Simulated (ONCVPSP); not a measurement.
# Scattering properties, ONCV potential for Pu (Z = 94)

```
Element                 : Pu (Z = 94)
Generator               : ONCVPSP 4.0.1
Type                    : optimised norm-conserving Vanderbilt (ONCV)
Functional              : PBEsol
Relativity              : scalar-relativistic
Frozen core             : [Xe] 4f14 5d10
Valence charge          : 16
Reference configuration : 5f6 6s2 6p6 7s2
Partial waves           : 6s+7s: rc 2.65 bohr, ncon 3, nbas 7, qcut 5.5 1/bohr, 2 projectors; 6p: rc 2.95 bohr, ncon 5, nbas 9, qcut 4.3 1/bohr, 2 projectors, debl 1.5 Ha; d scattering state at 0.3 Ha: rc 3.00 bohr, ncon 4, nbas 7, qcut 2.7 1/bohr, 3 projectors, debl 3.6 Ha; 5f: rc 1.55 bohr, ncon 4, nbas 9, qcut 11.8 1/bohr, 1 projector
Local potential         : polynomial inside 1.40 bohr (lpopt 5, dvloc0 1 Ha)
Core correction         : Teter function, fcfact 3.25, rcfact 1.7
```

In the d channel the program set the typed energies aside and used 0.050, 3.650, 7.250 Ha.

The phase is arctan(r·R′/R) of the radial function R(r), unwrapped; energies in Ha, scanned from -3 to 5 Ha. A pole is an energy at which the radial function vanishes at the test radius. The pseudo phase is shifted by a multiple of π to meet the all-electron one at the reference energy, and phase errors are pseudo minus all-electron; the curves can meet again beyond the range given. Levels narrower than the energy grid can be missing from the lists of poles. Where the grid stepped over a known ghost or core level, its pole and its step of π were put in at the level’s energy.

Problem. For each channel, where are the poles, and over which energies does the pseudopotential scatter like the atom?

Solution.

```json
{"channel": "s", "radius (bohr)": "2.70", "reference energy (Ha)": "-0.14", "poles, all-electron": "-1.74, 1.94", "poles, pseudo": "-1.74, -0.87, 1.93", "unbroken range about the reference energy with phases within 0.05 rad": "-0.9 to 3.4", "phase error 1 Ha above the reference energy (rad)": "+0.000"}
{"channel": "p", "radius (bohr)": "2.99", "reference energy (Ha)": "-0.82", "poles, all-electron": "-0.71, 2.17", "poles, pseudo": "-0.71, 2.03, 2.58", "unbroken range about the reference energy with phases within 0.05 rad": "below 2.2", "phase error 1 Ha above the reference energy (rad)": "-0.001"}
{"channel": "d", "radius (bohr)": "3.04", "reference energy (Ha)": "0.05", "poles, all-electron": "0.46, 3.35", "poles, pseudo": "0.46, 3.35", "unbroken range about the reference energy with phases within 0.05 rad": "the whole range", "phase error 1 Ha above the reference energy (rad)": "-0.001"}
{"channel": "f", "radius (bohr)": "1.57", "reference energy (Ha)": "-0.07", "poles, all-electron": "0.99", "poles, pseudo": "1.01", "unbroken range about the reference energy with phases within 0.05 rad": "below 2.8", "phase error 1 Ha above the reference energy (rad)": "+0.004"}
```

Note: ghosts flagged at negative energy: s at -23.7 eV; GHOST(+) flagged for p at 66.0 eV, d at 261.8 eV. A true bound ghost makes a file unfit for plane-wave use.

Phases in the p channel:

| E (Ha) | all-electron | pseudo |
| --- | --- | --- |
| -2.98 | 1.398 | 1.398 |
| -2.76 | 1.388 | 1.388 |
| -2.54 | 1.376 | 1.376 |
| -2.32 | 1.362 | 1.362 |
| -2.10 | 1.344 | 1.344 |
| -1.88 | 1.320 | 1.320 |
| -1.66 | 1.286 | 1.285 |
| -1.44 | 1.228 | 1.228 |
| -1.22 | 1.097 | 1.097 |
| -1.00 | 0.351 | 0.351 |
| -0.78 | -1.454 | -1.454 |
| -0.56 | -1.702 | -1.702 |
| -0.34 | -1.824 | -1.824 |
| -0.12 | -1.953 | -1.953 |
| 0.10 | -2.165 | -2.166 |
| 0.32 | -2.651 | -2.652 |
| 0.54 | -3.576 | -3.576 |
| 0.76 | -4.156 | -4.156 |
| 0.98 | -4.391 | -4.392 |
| 1.20 | -4.509 | -4.511 |
| 1.42 | -4.581 | -4.583 |
| 1.64 | -4.631 | -4.635 |
| 1.86 | -4.669 | -4.678 |
| 2.08 | -4.701 | -4.724 |
| 2.30 | -4.730 | -4.996 |
| 2.52 | -4.758 | -7.835 |
| 2.74 | -4.789 | -7.885 |
| 2.96 | -4.825 | -7.920 |
| 3.18 | -4.872 | -7.956 |
| 3.40 | -4.945 | -8.001 |
| 3.62 | -5.082 | -8.067 |
| 3.84 | -5.444 | -8.185 |
| 4.06 | -6.562 | -8.473 |
| 4.28 | -7.322 | -9.447 |
| 4.50 | -7.550 | -10.392 |
| 4.72 | -7.650 | -10.669 |
| 4.94 | -7.707 | -10.781 |

The phases are scanned on a grid, which can step over a narrow ghost, so a range of agreement may be shorter than given.

The ONCVPSP run behind this took 7.2 s (wall time) on one thread (processor not recorded).
